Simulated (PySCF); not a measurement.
Several molecules and their computed UV-vis stick spectra, shuffled. The calculation used TDDFT CAM-B3LYP/def2-SVPD, vertical, gas phase, core orbitals frozen in the response (PySCF). Geometries: PBE0-D3(BJ)/def2-SVP; one conformer of each isolated species. Triplets are in the Tamm–Dancoff approximation. Atoms past krypton carry core potentials; spin–orbit coupling is left out.

A. `O=C(O)CC(F)(F)F`
B. `[O+]#[C-]->[Os+]1234([GeH3])(<-[C-]#[O+])<-[cH]5[cH]->1[cH]->2[cH-]->3[cH]->45`
C. `N#Cc1ccc[se]1`
D. `CO[CH2][GeH2][N](C)C`
E. `[SiH2](N)N`

Lowest singlet levels (six at most, fewer where fewer were computed) with oscillator strengths:

1. 4.52 eV (f 0.000); 4.85 eV (f 0.000); 5.04 eV (f 0.049); 5.11 eV (f 0.005); 5.48 eV (f 0.000); 5.52 eV (f 0.000); T1 4.29 eV
2. 5.83 eV (f 0.000); 7.91 eV (f 0.047); 8.61 eV (f 0.151); 8.77 eV (f 0.015); 9.18 eV (f 0.027); 9.30 eV (f 0.001); T1 5.31 eV
3. 5.69 eV (f 0.015); 6.13 eV (f 0.049); 6.35 eV (f 0.030); 6.72 eV (f 0.003); 7.03 eV (f 0.013); 7.11 eV (f 0.025); T1 5.48 eV
4. 6.57 eV (f 0.029); 6.69 eV (f 0.038); 7.39 eV (f 0.003); 7.61 eV (f 0.071); 7.94 eV (f 0.040); 8.22 eV (f 0.000); T1 6.23 eV
5. 4.89 eV (f 0.151); 5.19 eV (f 0.148); 5.41 eV (f 0.000); 5.55 eV (f 0.000); 6.25 eV (f 0.000); 6.36 eV (f 0.001)

**Question.** Match each spectrum to its molecule.

**Answer.** 1 = B, 2 = A, 3 = D, 4 = E, 5 = C.
- A: S1 at 5.83 eV, HOMO→LUMO (87%), HOMO→LUMO+1 (8%); S1 has the pattern of n→π* at C=O; HOMO -10.38 and LUMO 0.47 eV.
- B: S1 at 4.52 eV, HOMO→LUMO (86%); for S1 the Löwdin share of osmium is 31% in HOMO and 20% in LUMO; HOMO -8.01 and LUMO 0.21 eV; point group Cs, 4 of its 6 listed states under f = 0.0005.
- C: S1 at 4.89 eV, HOMO→LUMO (78%), HOMO-1→LUMO (16%); Löwdin shares by element: HOMO carbon 60% or more, nitrogen 14% (atoms not listed hold the other 27%); LUMO carbon 50% or more, selenium 19% (atoms not listed hold the other 31%); HOMO -8.68 and LUMO -0.96 eV; point group Cs, 3 of its 6 listed states under f = 0.0005.
- D: S1 at 5.69 eV, HOMO→LUMO+1 (49%), HOMO→LUMO+2 (23%), HOMO→LUMO (20%); Löwdin shares by element: HOMO nitrogen 55%, carbon 18% or more, germanium 7% (atoms not listed hold the other 20%); LUMO germanium 28%, carbon 20% or more, hydrogen 7% or more (atoms not listed hold the other 44%); HOMO -7.34 and LUMO 1.22 eV.
- E: S1 at 6.57 eV, HOMO→LUMO (77%), HOMO-1→LUMO+1 (19%); Löwdin shares by element: HOMO nitrogen 59%, silicon 15%, hydrogen 7% or more (atoms not listed hold the other 19%); LUMO silicon 44%, nitrogen 17%, hydrogen 9% or more (atoms not listed hold the other 30%); HOMO -8.64 and LUMO 1.24 eV; point group C2, 1 of its 6 listed states under f = 0.0005.
A and D have S1 within 0.14 eV of each other; their strongest listed levels stand at 8.61 eV (f 0.151) and 6.13 eV (f 0.049).

Timing: 5 timed runs behind this (TDDFT CAM-B3LYP/def2-SVPD; inputs of 9 to 20 atoms) took 5.4 s to 4.5 min of wall time each (median 2.2 min), on one thread of Arm Neoverse V1 (where recorded). Some hosts were shared with other jobs, which can slow a run.
